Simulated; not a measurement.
A further run on Nb(NMe)Cl3 (CH3Cl3NNb).

```yaml
crystal:
  periodic: [false, false, false]
  atoms:
    - {symbol: Nb, position_ang: [0.005851, 0.005248, -1.523174]}
    - {symbol: N, position_ang: [-0.000470, -0.001066, 0.221625]}
    - {symbol: C, position_ang: [-0.005743, -0.006281, 1.642031]}
    - {symbol: H, position_ang: [-0.266556, 0.999408, 2.039489]}
    - {symbol: H, position_ang: [-0.749652, -0.735968, 2.031388]}
    - {symbol: H, position_ang: [0.994721, -0.286690, 2.039423]}
    - {symbol: Cl, position_ang: [2.211386, -0.293436, -2.144627]}
    - {symbol: Cl, position_ang: [-0.832389, 2.066427, -2.144746]}
    - {symbol: Cl, position_ang: [-1.357159, -1.747632, -2.161410]}
basis:
  gaussian: {orbitals: def2-mTZVP}
hamiltonian: {xc: {name: SVWN5}, pseudopotentials: {relativity: none}}
scf: {lower_state_search: off}
output: {forces: true}
```

```sh
$ dft run in.yaml --threads 4 --pin off --events-out ev --progress --plain --max-ram 4787MiB
```

Shortened log:

```
Functional definition: SVWN5
1446 factors; their error is unknown
mean field evaluation 1: about -41538.2685 eV, gradient 9.3e1 eV
mean field evaluation 2: about -41149.7825 eV, gradient 3.2e2 eV
mean field evaluation 4: about -41540.3974 eV, gradient 8.7e1 eV
mean field evaluation 8: about -41556.9250 eV, gradient 8.6e-1 eV
mean field evaluation 16: about -41556.8786 eV, gradient 5.3e-4 eV
mean field -41556.87858658 eV, -1527.1871197928 hartree, gradient 3.0e-6 eV, S^2 0.000000; 0 other end points of the search recorded, 0 dependent functions left out
reference -41556.87864349 eV, -1527.1871218842 hartree; 40, 40 occupied and 106, 106 virtual orbitals, 1446 factors
Total energy: -41556.87864349 eV, -1527.1871218842 hartree
Atom 0 at     0.005851     0.005248    -1.523174 Å, force     0.002533     0.004228    -0.320175 eV/Å
Atom 1 at    -0.000470    -0.001066     0.221625 Å, force    -0.000620    -0.003884     0.620058 eV/Å
Atom 2 at    -0.005743    -0.006281     1.642031 Å, force     0.002140     0.000327    -0.280569 eV/Å
Atom 3 at    -0.266556     0.999408     2.039489 Å, force     0.050561    -0.202796    -0.119342 eV/Å
Atom 4 at    -0.749652    -0.735968     2.031388 Å, force     0.151187     0.146151    -0.118094 eV/Å
Atom 5 at     0.994721    -0.286690     2.039423 Å, force    -0.201443     0.058951    -0.119563 eV/Å
Atom 6 at     2.211386    -0.293436    -2.144627 Å, force    -0.326039     0.041994     0.113258 eV/Å
Atom 7 at    -0.832389     2.066427    -2.144746 Å, force     0.123122    -0.299094     0.110911 eV/Å
Atom 8 at    -1.357159    -1.747632    -2.161410 Å, force     0.198559     0.254123     0.113518 eV/Å
Dipole moment:    -0.002185    -0.002492     0.584008 e Å
Checks for a lower state left out: stability, starts, cluster_reference, orbital_swaps, neighbouring_geometries, increment
```

It took 1.1 s on 4 threads of Arm Neoverse V1 on a shared host.

In the def2 sets Nb takes a core potential; there is no spin–orbit coupling. The restricted singlet is unstable towards broken spin symmetry in Hartree–Fock (as tested in another run); at RKS SVWN5/def2-mTZVP this wasn't settled.
